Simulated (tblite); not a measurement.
Parent: `[CH3:1][CH2:2][C@@H:3]1[SiH2:4][SiH2:5][C@H:6]1[F:7]` with C1–C2–C3–Si4 -66°, C2–C3–Si4–Si5 -139°, C3–Si4–Si5–C6 12°, Si4–Si5–C6–F7 -136°, C2–C3–C6–Si5 145°, C4H11FSi2.

The geometries are computed with GFN2-xTB (gas phase). One conformer each, not checked by frequencies here.

| coordinate of the parent | value |
| --- | --- |
| C1–C2 | 1.523 Å |
| C2–C3 | 1.523 Å |
| C3–Si4 | 1.933 Å |
| Si4–Si5 | 2.330 Å |
| Si5–C6 | 1.945 Å |
| C6–F7 | 1.390 Å |
| C3–C6 | 1.541 Å |
| C1–C2–C3 | 111.7° |
| C2–C3–Si4 | 118.6° |
| C2–C3–C6 | 114.0° |
| Si4–C3–C6 | 99.7° |
| C3–Si4–Si5 | 78.4° |
| Si4–Si5–C6 | 76.7° |
| Si5–C6–F7 | 115.9° |
| C3–C6–Si5 | 101.4° |
| C3–C6–F7 | 111.7° |

How does the shared frame change in `[CH2:1]=[CH:2][Si@@H:3]1[SiH2:4][C@@H:5]([CH2:6][CH3:7])[C@H:8]1[F:9]` with C1–C2–Si3–Si4 -130°, Si4–C5–C6–C7 -178°, C2–Si3–Si4–C5 -94°, Si3–Si4–C5–C6 -143°, Si4–C5–C8–F9 -92°, C2–Si3–C8–C5 97°, C6H13FSi2? Atoms pair as C1 = C7, C2 = C6, C3 = C5, Si4 = Si4, Si5 = Si3, C6 = C8, F7 = F9 (parent first).

```tsv
parent	relative	value in the relative	change
C1–C2	C7–C6	1.526 Å	+0.003
C2–C3	C6–C5	1.524 Å	+0.001
C3–Si4	C5–Si4	1.936 Å	+0.003
Si4–Si5	Si4–Si3	2.341 Å	+0.011
Si5–C6	Si3–C8	1.951 Å	+0.006
C6–F7	C8–F9	1.394 Å	+0.004
C3–C6	C5–C8	1.546 Å	+0.005
C1–C2–C3	C7–C6–C5	112.9°	+1.2
C2–C3–Si4	C6–C5–Si4	118.0°	-0.6
C2–C3–C6	C6–C5–C8	114.7°	+0.7
Si4–C3–C6	Si4–C5–C8	100.1°	+0.4
C3–Si4–Si5	C5–Si4–Si3	77.6°	-0.8
Si4–Si5–C6	Si4–Si3–C8	76.7°	0.0
Si5–C6–F7	Si3–C8–F9	107.0°	-8.9
C3–C6–Si5	C5–C8–Si3	100.4°	-1.0
C3–C6–F7	C5–C8–F9	110.1°	-1.6
```

Of the parent's bonds, Si4–Si5 changes most (+0.011 Å). Bonds of the relative outside the shared frame: C1=C2 1.324, C2–Si3 1.884 Å. Point group C1 → C1.

How does the shared frame change in `[CH3:1][CH2:2][C@@H:3]1[SiH2:4][Si@H:5]([S:6][SiH3:7])[C@@H:8]1[F:9]` with C1–C2–C3–Si4 180°, Si4–Si5–S6–Si7 -55°, C2–C3–Si4–Si5 -142°, C3–Si4–Si5–S6 126°, Si4–Si5–C8–F9 99°, C2–C3–C8–Si5 147°, C4H13FSSi3? Atoms pair as C1 = C1, C2 = C2, C3 = C3, Si4 = Si4, Si5 = Si5, C6 = C8, F7 = F9 (parent first).

```csv
parent,relative,value in the relative,change
C1–C2,C1–C2,1.525 Å,+0.002
C2–C3,C2–C3,1.525 Å,+0.002
C3–Si4,C3–Si4,1.936 Å,+0.003
Si4–Si5,Si4–Si5,2.334 Å,+0.004
Si5–C6,Si5–C8,1.953 Å,+0.008
C6–F7,C8–F9,1.395 Å,+0.005
C3–C6,C3–C8,1.545 Å,+0.004
C1–C2–C3,C1–C2–C3,113.0°,+1.3
C2–C3–Si4,C2–C3–Si4,117.5°,-1.1
C2–C3–C6,C2–C3–C8,114.5°,+0.5
Si4–C3–C6,Si4–C3–C8,100.8°,+1.1
C3–Si4–Si5,C3–Si4–Si5,77.3°,-1.1
Si4–Si5–C6,Si4–Si5–C8,77.3°,+0.6
Si5–C6–F7,Si5–C8–F9,109.4°,-6.5
C3–C6–Si5,C3–C8–Si5,99.6°,-1.8
C3–C6–F7,C3–C8–F9,110.3°,-1.4
```

Of the parent's bonds, Si5–C6 changes most (+0.008 Å). Bonds of the relative outside the shared frame: Si5–S6 2.145, S6–Si7 2.165 Å. Point group C1 → C1.

How does the shared frame change in `[CH3:1][CH2:2][C@@H:3]1[SiH2:4][Si@H:5]([CH2:6][SiH3:7])[C@H:8]1[F:9]` with C1–C2–C3–Si4 -66°, Si4–Si5–C6–Si7 -47°, C2–C3–Si4–Si5 -136°, C3–Si4–Si5–C6 120°, Si4–Si5–C8–F9 -132°, C2–C3–C8–Si5 141°, C5H15FSi3? Atoms pair as C1 = C1, C2 = C2, C3 = C3, Si4 = Si4, Si5 = Si5, C6 = C8, F7 = F9 (parent first).

```json
{"parent": "C1–C2", "relative": "C1–C2", "value in the relative": "1.523 Å", "change": "0.000"}
{"parent": "C2–C3", "relative": "C2–C3", "value in the relative": "1.523 Å", "change": "0.000"}
{"parent": "C3–Si4", "relative": "C3–Si4", "value in the relative": "1.932 Å", "change": "-0.001"}
{"parent": "Si4–Si5", "relative": "Si4–Si5", "value in the relative": "2.329 Å", "change": "-0.001"}
{"parent": "Si5–C6", "relative": "Si5–C8", "value in the relative": "1.946 Å", "change": "+0.001"}
{"parent": "C6–F7", "relative": "C8–F9", "value in the relative": "1.391 Å", "change": "+0.001"}
{"parent": "C3–C6", "relative": "C3–C8", "value in the relative": "1.542 Å", "change": "+0.001"}
{"parent": "C1–C2–C3", "relative": "C1–C2–C3", "value in the relative": "111.8°", "change": "+0.1"}
{"parent": "C2–C3–Si4", "relative": "C2–C3–Si4", "value in the relative": "117.7°", "change": "-0.9"}
{"parent": "C2–C3–C6", "relative": "C2–C3–C8", "value in the relative": "113.6°", "change": "-0.4"}
{"parent": "Si4–C3–C6", "relative": "Si4–C3–C8", "value in the relative": "100.5°", "change": "+0.8"}
{"parent": "C3–Si4–Si5", "relative": "C3–Si4–Si5", "value in the relative": "78.4°", "change": "0.0"}
{"parent": "Si4–Si5–C6", "relative": "Si4–Si5–C8", "value in the relative": "77.2°", "change": "+0.5"}
{"parent": "Si5–C6–F7", "relative": "Si5–C8–F9", "value in the relative": "115.1°", "change": "-0.8"}
{"parent": "C3–C6–Si5", "relative": "C3–C8–Si5", "value in the relative": "101.5°", "change": "+0.1"}
{"parent": "C3–C6–F7", "relative": "C3–C8–F9", "value in the relative": "111.3°", "change": "-0.4"}
```

No shared bond changes by more than 0.004 Å. Bonds of the relative outside the shared frame: Si5–C6 1.906, C6–Si7 1.902 Å. Point group C1 → C1.

Cost: 4 timed runs behind this (GFN2-xTB geometry optimisation; inputs of 18 to 24 atoms) needed 1.1 to 5.9 s of wall time each, on one thread of Arm Neoverse N1. The hosts were shared, so the times are rough.
